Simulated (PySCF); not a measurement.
bromotrifluoromethane (CBrF$_{3}$), singlet, at a GFN2-xTB geometry.

Here is a job for PySCF.
```python
from pyscf import gto, scf

mol = gto.Mole()
mol.atom = '''
    F    -1.255211   -0.590163   -1.107334
    C    -0.817884    0.019610   -0.022939
    F    -1.315279   -0.587090    1.037016
    F    -1.240675    1.268630   -0.036572
    Br    1.120223   -0.026859    0.031418
'''
mol.basis = 'pcseg-1'
mol.charge = 0
mol.spin = 0
mol.verbose = 4
mol.build()

mf = scf.RHF(mol)
mf.kernel()
```

**Question.** What is the computed Mulliken (on the basis functions themselves) charges in atom order (HF/pcseg-1 in PySCF)?

**Answer.** F1 -0.33, C2 1.18, F3 -0.33, F4 -0.33, Br5 -0.18

**Question.** Estimate the number of basis functions that HF/pcseg-1 returns for this input.

**Answer.** 83

**Question.** Predict the nuclear repulsion energy from HF/pcseg-1.

**Answer.** 367.8863 Eh

**Question.** What HOMO-LUMO gap does HF/pcseg-1 give?

**Answer.** 15.84 eV

**Question.** Give the dipole moment at the level HF/pcseg-1.

**Answer.** 0.69 D

**Question.** What HOMO energy does HF/pcseg-1 give?

**Answer.** -12.57 eV
